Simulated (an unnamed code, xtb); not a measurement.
Final energies of Cl2H4OSi2 (drawn as [SiH3]O[SiH](Cl)Cl), multiplicity 1 in kcal/mol relative to the start "all coordinates scaled by 0.85", each level at its own relaxed geometry (xtb for GFN2-xTB, else the unnamed code in def2-TZVP; the unnamed code runs restricted). A star marks a level that ends at another structure (bonds, symmetry or shape) than PBE0. An optimiser finds the nearest stationary point, so a lower structure may exist.

The structure taken as zero, at PBE0/def2-TZVP:

```xyz
9

Si    -1.5390    -0.4564     0.0890
O     -0.0242     0.0132     0.5369
Si     1.4670     0.4428     0.1211
Cl     1.4188     2.1122    -1.0501
Cl     2.3651    -1.0567    -0.9304
H     -1.4620    -1.7318    -0.6637
H     -2.1553     0.5937    -0.7575
H     -2.3275    -0.6415     1.3290
H      2.2571     0.7245     1.3258
```
Charge 0, spin multiplicity 1.

Some of these ends are very flat (a mode under 20 cm⁻¹), so their symmetry is not resolved and earns no star.

| start | ends at PBE0 as | GFN2-xTB | PBE | PBE0 |
|---|---|---|---|---|
| positions of O2 and Cl5 exchanged | same bonds (Cs); against the zero: nearly the same geometry | 32.3* | 0.0 | 0.0 |
| all coordinates scaled by 0.85 | same bonds (Cs) | 0.0 | 0.0 | 0.0 |

* positions of O2 and Cl5 exchanged, GFN2-xTB: complex of ClH3Si + ClHOSi (closest contact Si···Cl 2.9 Å), O=[SiH]Cl.[SiH3]Cl (C1).
